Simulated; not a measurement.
Coulomb parameter of the 5f shell of the berkelium ion Bk3+ in the model configuration [Rn] 5f7 7s1, as a second difference U = [E(n + 1) + E(n - 1) - 2 E(n)] / (1)^2 with all orbitals relaxed. "Bare": the charge of the atom changes with n. "Screened": the 7s shell takes up the change at fixed total charge, which measures U(5f,5f) + U(7s,7s) - 2 U(5f,7s). Method: scalar-relativistic Kohn-Sham, LDA (Slater exchange, Perdew-Wang correlation), spin-unpolarised, spherical densities, point nucleus; computed with a radial shooting solver on a logarithmic mesh with Libxc functionals.

| case | configuration | E - E(n) (eV) |
|---|---|---|
| start | [Rn] 5f7 7s1 | 0.000 |
| bare +1 | [Rn] 5f8 7s1 | -30.859 |
| bare -1 | [Rn] 5f6 7s1 | 46.495 |
| screened +1 | [Rn] 5f8 | -10.342 |
| screened -1 | [Rn] 5f6 7s2 | 14.865 |

U(bare) = 15.636 eV, U(screened by 7s) = 4.522 eV, against the Slater integral F0(5f,5f) = 22.091 eV with frozen orbitals.

Run times: 5 timed runs behind this took 0.2 to 0.23 s of wall time each (median 0.21 s), on one thread (processor not recorded).
